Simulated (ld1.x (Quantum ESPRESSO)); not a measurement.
**PBEsol ultrasoft dataset for Sm (Z = 62), scalar-relativistic all-electron reference.**

ld1.x (Quantum ESPRESSO) 7.5 was run on this input:

```
&input
   title='Sm', zed=62., rel=1, dft='PBESOL', iswitch=3,
   config='[Xe] 4f5 5d1 6s2 6p0',
   nld=4, rlderiv=4.50, eminld=-5.0, emaxld=5.0, deld=0.02
 /
 &inputp
   pseudotype=3, tm=.true., lloc=-1, rcloc=1.55,
   nlcc=.false.,
   which_augfun='PSQ', rmatch_augfun_nc=.true.,
   file_pseudopw='Sm.UPF', file_wfcaegen='ae.wfc', file_wfcncgen='nc.wfc', file_beta='beta', file_chi='chi', file_wfcusgen='us.wfc'
 /
8
5S  1  0   2.00   0.00  2.05  2.20  0.0
6S  2  0   2.00   0.00  2.05  2.20  0.0
5P  2  1   6.00   0.00  2.60  3.20  0.0
6P  3  1   0.00   0.00  2.60  3.20  0.0
5D  3  2   1.00   0.00  3.05  4.15  0.0
5D  3  2   0.00   0.85  3.05  4.15  0.0
4F  4  3   5.00   0.00  0.95  1.20  0.0
4F  4  3   0.00   1.90  0.95  1.20  0.0
 &test
   configts(1)='4f5 5s2 5p6 5d1 6s2 6p0'
 /
```

Command:

```bash
ld1.x < Sm.in > Sm.out
```

Resulting log (shortened: banner, matrices, multipoles, cross overlaps and the repeated all-electron block are left out):

```
Program LD1 v.7.5
     --------------------------- All-electron run ----------------------------

     Sm
     scalar relativistic calculation

     atomic number is 62.00
     dft =PBESOL   lsd =0 sic =0 latt =0  beta=0.20 tr2=1.0E-14
     Exchange-correlation= PBESOL
                           (   1   4  10   8   0   0   0)
     mesh =1259 r(mesh) =  99.27220 a.u. xmin = -7.00 dx = 0.01250
     1 Ry =  13.60569312 eV, c = 137.03599908

     n l     nl                  e(Ry)          e(Ha)          e(eV)
     1 0     1S 1( 2.00)     -3429.9126     -1714.9563    -46666.3387
     2 0     2S 1( 2.00)      -560.9194      -280.4597     -7631.6973
     2 1     2P 1( 6.00)      -500.4552      -250.2276     -6809.0402
     3 0     3S 1( 2.00)      -123.3242       -61.6621     -1677.9112
     3 1     3P 1( 6.00)      -104.4265       -52.2132     -1420.7947
     4 0     4S 1( 2.00)       -24.8981       -12.4491      -338.7562
     4 1     4P 1( 6.00)       -18.6764        -9.3382      -254.1057
     3 2     3D 1(10.00)       -78.8306       -39.4153     -1072.5451
     5 0     5S 1( 2.00)        -3.4353        -1.7177       -46.7401
     5 1     5P 1( 6.00)        -1.9112        -0.9556       -26.0037
     4 2     4D 1(10.00)        -9.9470        -4.9735      -135.3354
     4 3     4F 1( 5.00)        -0.5878        -0.2939        -7.9979
     5 2     5D 1( 1.00)        -0.2029        -0.1015        -2.7610
     6 0     6S 1( 2.00)        -0.2954        -0.1477        -4.0185
     6 1     6P 1( 0.00)        -0.0970        -0.0485        -1.3195

     final scf error:  4.5E-15 reached in  31 iterations

     Etot =  -20846.855381 Ry,  -10423.427690 Ha, -283635.916891 eV

     Ekin =   22284.261928 Ry,   11142.130964 Ha,  303192.829260 eV
     Encl =  -50732.358812 Ry,  -25366.179406 Ha, -690248.905396 eV
     Eh   =    8063.664800 Ry,    4031.832400 Ha,  109711.748715 eV
     Exc  =    -462.423297 Ry,    -231.211648 Ha,   -6291.589471 eV

     normalization and overlap integrals

     s(1S/1S) =  1.000000  <r> =   0.0227  <r2> =    0.0007  r(max) =   0.0144
     s(2S/2S) =  1.000000  <r> =   0.0970  <r2> =    0.0111  r(max) =   0.0819
     s(2P/2P) =  1.000000  <r> =   0.0855  <r2> =    0.0089  r(max) =   0.0662
     s(3S/3S) =  1.000000  <r> =   0.2551  <r2> =    0.0743  r(max) =   0.2341
     s(3P/3P) =  1.000000  <r> =   0.2534  <r2> =    0.0744  r(max) =   0.2283
     s(4S/4S) =  1.000000  <r> =   0.5785  <r2> =    0.3776  r(max) =   0.5408
     s(4P/4P) =  1.000000  <r> =   0.6121  <r2> =    0.4260  r(max) =   0.5615
     s(3D/3D) =  1.000000  <r> =   0.2311  <r2> =    0.0628  r(max) =   0.1869
     s(5S/5S) =  1.000000  <r> =   1.3867  <r2> =    2.1625  r(max) =   1.2497
     s(5P/5P) =  1.000000  <r> =   1.6187  <r2> =    2.9765  r(max) =   1.4160
     s(4D/4D) =  1.000000  <r> =   0.6677  <r2> =    0.5171  r(max) =   0.5830
     s(4F/4F) =  1.000000  <r> =   0.9248  <r2> =    1.1278  r(max) =   0.6052
     s(5D/5D) =  1.000000  <r> =   2.8534  <r2> =    9.9998  r(max) =   2.0095
     s(6S/6S) =  1.000000  <r> =   4.0788  <r2> =   18.8720  r(max) =   3.4829
     s(6P/6P) =  1.000000  <r> =   5.6568  <r2> =   36.8990  r(max) =   4.6430

     ------------------------ End of All-electron run ------------------------

     --------------------- Generating US pseudopotential ---------------------

      Generating local potential from pseudized AE potential:
      Matching radius rcloc =   1.5500

      Local pseudo, rcloc= 1.565 Estimated cut-off energy=    10.16 Ry
      Wfc-us  5S rcutus= 2.221  Estimated cut-off energy=    11.21 Ry
      Wfc-us  6S rcutus= 2.221  Estimated cut-off energy=    22.51 Ry
      Wfc-us  5P rcutus= 3.231  Estimated cut-off energy=     8.52 Ry
      Wfc-us  6P rcutus= 3.231  Estimated cut-off energy=    15.98 Ry
      Wfc-us  5D rcutus= 4.149  Estimated cut-off energy=     6.82 Ry
      Wfc-us  5D rcutus= 4.149  Estimated cut-off energy=     6.29 Ry
      Wfc-us  4F rcutus= 1.189  Estimated cut-off energy=   111.59 Ry
      Wfc-us  4F rcutus= 1.189  Estimated cut-off energy=   158.48 Ry

     Q pseudized with Bessel functions
     Expected ecutrho=     664.9169 due to l1=  2   l2=  3

     ------------------- End of pseudopotential generation -------------------

     Computing logarithmic derivative in   4.50026
     Computing logarithmic derivative in   4.50026
     Computing the partial wave expansion
     R is outside the sphere for l=    0 j= 0.00
     R is outside the sphere for l=    0 j= 0.00
     R is outside the sphere for l=    1 j= 0.00
     R is outside the sphere for l=    1 j= 0.00
     R is outside the sphere for l=    2 j= 0.00
     R is outside the sphere for l=    2 j= 0.00
     R is outside the sphere for l=    3 j= 0.00
     R is outside the sphere for l=    3 j= 0.00

     ---------------------- Testing the pseudopotential ----------------------

     Sm
     scalar relativistic calculation

     atomic number is 62.00   valence charge is 16.00
     dft =PBESOL   lsd =0 sic =0 latt =0  beta=0.20 tr2=1.0E-14
     mesh =1259 r(mesh) =  99.27220 xmin = -7.00 dx = 0.01250

     n l     nl             e AE (Ry)        e PS (Ry)    De AE-PS (Ry)
     4 3     4F   1( 5.00)       -0.58784       -0.58768       -0.00016
     1 0     5S   1( 2.00)       -3.43534       -3.43526       -0.00007
     2 1     5P   1( 6.00)       -1.91123       -1.91117       -0.00006
     3 2     5D   1( 1.00)       -0.20293       -0.20292       -0.00001
     2 0     6S   1( 2.00)       -0.29536       -0.29535       -0.00001
     3 1     6P   1( 0.00)       -0.09698       -0.09700        0.00002

     eps = 7.2E-15  iter = 37

     Etot =  -20846.855381 Ry,  -10423.427690 Ha, -283635.916891 eV
     Etotps =  -164.886616 Ry,     -82.443308 Ha,   -2243.396699 eV

     Ekin =      61.157047 Ry,      30.578523 Ha,     832.084012 eV
     Encl =    -400.797285 Ry,    -200.398643 Ha,   -5453.124870 eV
     Ehrt =     148.398401 Ry,      74.199200 Ha,    2019.063103 eV
     Ecxc =     -18.020838 Ry,      -9.010419 Ha,    -245.185994 eV
     Epseu=      44.376060 Ry,      22.188030 Ha,     603.767050 eV

     ---------------------- End of pseudopotential test ----------------------
```

Note: ghost state, extra bound levels that the all-electron valence spectrum of the same l lacks: s at -30.4 eV (p not tested). A true bound ghost makes a file unfit for plane-wave use. Its overlap operator is not positive definite in a basis up to 400 Ry (lowest eigenvalue p -0.70), so the file is unfit for use: the generalised eigenproblem breaks down once the basis is large enough, and its test numbers describe a broken file.

Generation and configuration tests took about 3 s on one core of a shared server CPU.

Transferability test of the new file with ld1.x, input:

```
&input
   title='Sm', zed=62., rel=1, dft='PBESOL', iswitch=2,
   config='[Xe] 4f5 5d1 6s2 6p0'
 /
 &test
   file_pseudo='Sm.UPF', nconf=8,
   configts(1)='4f5 5s2 5p6 5d1 6s2 6p0',
   configts(2)='4f6 5s2 5p6 5d0 6s2 6p0',
   configts(3)='4f6 5s2 5p6 5d0 6s1 6p0',
   configts(4)='4f6 5s2 5p6 5d0 6s0 6p0',
   configts(5)='4f5 5s2 5p6 5d0 6s2 6p0',
   configts(6)='4f7 5s2 5p6 5d0 6s0 6p0',
   configts(7)='4f6 5s2 5p6 5d0 6s0 6p1',
   configts(8)='4f6 5s2 5p5 5d0 6s2 6p0'
 /
```

```bash
ld1.x < Sm.test.in > Sm.test.out
```

Pseudopotential blocks of its output, shortened (energy terms left out; the distinct warnings before each block abridged to one line each):

```
     ---------------------- Testing the pseudopotential ----------------------

     n l     nl             e AE (Ry)        e PS (Ry)    De AE-PS (Ry)
     4 3     4F   1( 5.00)       -0.58784       -0.58768       -0.00016
     1 0     5S   1( 2.00)       -3.43534       -3.43526       -0.00007
     2 1     5P   1( 6.00)       -1.91123       -1.91117       -0.00006
     3 2     5D   1( 1.00)       -0.20293       -0.20292       -0.00001
     2 0     6S   1( 2.00)       -0.29536       -0.29535       -0.00001
     3 1     6P   1( 0.00)       -0.09698       -0.09700        0.00002

     eps = 2.9E-15  iter = 99

     Etot =  -20846.855381 Ry,  -10423.427690 Ha, -283635.916892 eV
     Etotps =  -164.886616 Ry,     -82.443308 Ha,   -2243.396702 eV

     ---------------------- End of pseudopotential test ----------------------

          Warning: n=2, l=1 expected 0 nodes, found 2
     ---------------------- Testing the pseudopotential ----------------------

     n l     nl             e AE (Ry)        e PS (Ry)    De AE-PS (Ry)
     4 3     4F   1( 6.00)       -0.18435       -0.08937       -0.09498  !
     1 0     5S   1( 2.00)       -3.18243       -3.09704       -0.08538  !
     2 1     5P   1( 6.00)       -1.70850       -1.60710       -0.10140  !
     3 2     5D   1( 0.00)       -0.12488       -0.11786       -0.00702  !
     2 0     6S   1( 2.00)       -0.26463       -0.26426       -0.00036
     3 1     6P   1( 0.00)       -0.08758       -0.11386        0.02628  !

     eps = 7.9E-15  iter = 27

     Etot =  -20847.073605 Ry,  -10423.536802 Ha, -283638.885978 eV
     Etotps =  -165.044238 Ry,     -82.522119 Ha,   -2245.541251 eV
     dEtot_ae =      -0.218224 Ry
     dEtot_ps =      -0.157621 Ry,   Delta E=      -0.060602 Ry

     ---------------------- End of pseudopotential test ----------------------

          ---------------------- Testing the pseudopotential ----------------------

     n l     nl             e AE (Ry)        e PS (Ry)    De AE-PS (Ry)
     4 3     4F   1( 6.00)       -0.63325       -0.52076       -0.11249  !
     1 0     5S   1( 2.00)       -3.63642       -3.53404       -0.10238  !
     2 1     5P   1( 6.00)       -2.16131       -2.04329       -0.11802  !
     3 2     5D   1( 0.00)       -0.53032       -0.50859       -0.02173  !
     2 0     6S   1( 1.00)       -0.61850       -0.61057       -0.00793  !
     3 1     6P   1( 0.00)       -0.38770       -0.50400        0.11631  !

     eps = 1.1E-15  iter = 75

     Etot =  -20846.635297 Ry,  -10423.317649 Ha, -283632.922500 eV
     Etotps =  -164.609606 Ry,     -82.304803 Ha,   -2239.627785 eV
     dEtot_ae =       0.220084 Ry
     dEtot_ps =       0.277010 Ry,   Delta E=      -0.056927 Ry

     ---------------------- End of pseudopotential test ----------------------

          ---------------------- Testing the pseudopotential ----------------------

     n l     nl             e AE (Ry)        e PS (Ry)    De AE-PS (Ry)
     4 3     4F   1( 6.00)       -1.15663       -1.03340       -0.12323  !
     1 0     5S   1( 2.00)       -4.16597       -4.04939       -0.11659  !
     2 1     5P   1( 6.00)       -2.68645       -2.55527       -0.13119  !
     3 2     5D   1( 0.00)       -0.99661       -0.95568       -0.04093  !
     2 0     6S   1( 0.00)       -1.00026       -0.97871       -0.02156  !
     3 1     6P   1( 0.00)       -0.70976       -0.92269        0.21293  !

     eps = 7.9E-15  iter = 30

     Etot =  -20845.827766 Ry,  -10422.913883 Ha, -283621.935472 eV
     Etotps =  -163.816452 Ry,     -81.908226 Ha,   -2228.836381 eV
     dEtot_ae =       1.027615 Ry
     dEtot_ps =       1.070164 Ry,   Delta E=      -0.042549 Ry

     ---------------------- End of pseudopotential test ----------------------

          ---------------------- Testing the pseudopotential ----------------------

     n l     nl             e AE (Ry)        e PS (Ry)    De AE-PS (Ry)
     4 3     4F   1( 5.00)       -1.21578       -1.29113        0.07535  !
     1 0     5S   1( 2.00)       -4.06239       -4.11669        0.05430  !
     2 1     5P   1( 6.00)       -2.52500       -2.56926        0.04426  !
     3 2     5D   1( 0.00)       -0.73775       -0.75749        0.01974  !
     2 0     6S   1( 2.00)       -0.73409       -0.73818        0.00409
     3 1     6P   1( 0.00)       -0.46342       -0.46308       -0.00034

     eps = 7.9E-15  iter = 61

     Etot =  -20846.396084 Ry,  -10423.198042 Ha, -283629.667842 eV
     Etotps =  -164.420607 Ry,     -82.210304 Ha,   -2237.056327 eV
     dEtot_ae =       0.459297 Ry
     dEtot_ps =       0.466009 Ry,   Delta E=      -0.006712 Ry

     ---------------------- End of pseudopotential test ----------------------
```

The test run then stopped with an error in chargeps: “negative rho”.
